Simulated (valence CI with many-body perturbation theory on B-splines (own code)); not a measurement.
Values are calculated unless marked as measured or tabulated.
## Hyperfine factors and g values of No37+

Level of theory: valence CI with perturbative core correlation (CI+MBPT): five valence electrons over a frozen Dirac-Fock core [Kr] 4d10 4f14, a basis of 9 s, 9 p, 8 d, 6 f, 3 g, 1 h functions for each j, with the one-electron correlation potential Σ1 (screened to all orders), the two-electron term Σ2, the three-electron term Σ3, Breit, model QED; selected single and double excitations, second order for the rest (own B-spline code, finite nucleus).

No measured spectrum was set against this ion. As an estimate, large intervals hold to a few tenths of a per cent, small ones and those within an open d or f shell to about a per cent. The list stops below the first excitations out of the core.

A/g_I is the dipole constant over the nuclear g factor μ/I (μ in nuclear magnetons, uniformly magnetised nucleus), B/Q the quadrupole constant per barn. Both hold the static response of the core; the bare values leave it out. Large factors of s and p1/2 electrons are usually good to 5 to 10 %; those of open d and f shells near neutrality can be off by tens of per cent, and small factors of p3/2, d and f electrons come from cancelling terms and can be off by a factor of two or in sign, in half-filled shells by more. B is blank for J = 1/2, where it vanishes, and for nearly pure S terms. Energies count from the lowest level.

Levels are named by their leading jj configuration (3d3/2^4 stands for four electrons in 3d with j = 3/2), which in mixed levels can hold well under half, so a name can repeat and another be missing.

```
                     Level  E (cm⁻¹)      g  A/g_I (MHz)  A/g_I bare  B/Q (MHz/b)  B/Q bare
(5s^2 5p1/2^2 5p3/2) J=3/2         0  1.346        49300       45300       114000    109000
(5s^2 5p1/2 5p3/2^2) J=3/2   1095400  1.463      -146000     -143000         9410      9030
(5s^2 5p1/2^2 5d3/2) J=3/2   1100200  0.789        25300       24000        20400     18400
(5s^2 5p1/2 5p3/2^2) J=5/2   1126800  1.196       246000      236000          140       172
(5s^2 5p1/2 5p3/2^2) J=1/2   1168400  0.660      1030000      995000                       
(5s^2 5p1/2^2 5d5/2) J=5/2   1340600  1.204        11700       11100        12200     10100
(5s 5p1/2^2 5p3/2^2) J=5/2   1815300  1.471       585000      561000        26400     25400
(5s 5p1/2^2 5p3/2^2) J=1/2   1904600  2.052      2710000     2610000                       
(5s 5p1/2^2 5p3/2^2) J=3/2   1912200  1.185      -471000     -457000       -18800    -18100
```

Time and hardware: the run behind this needed 1.8 min of wall time on one thread of Intel Xeon 6975P-C (Granite Rapids). The host was shared, so the time is rough.
